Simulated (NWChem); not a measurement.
|  | SMILES | formula | geometry optimised at |
|---|---|---|---|
| A | [AlH2][O][SiH3] | AlSiH5O | B3LYP/6-31G* (spherical d) |
| B | [CH3][SnH3] | CH6Sn | PBE0/def2-SVP |
| C | [Cl][SnH3] | SnH3Cl | PBE-D3(BJ)/def2-SVP |
| D | [BeH][O]C | CH4BeO | PBE-D3(BJ)/def2-SVP |

Question: Rank by dipole moment, lowest first, as NWChem gives it at M05-2X/def2-TZVP; def2 core potentials past Kr. Flexible species stand in one conformer each, which need not be the lowest.

Answer: A (0.37 D), B (0.78 D), D (1.65 D), C (2.71 D)
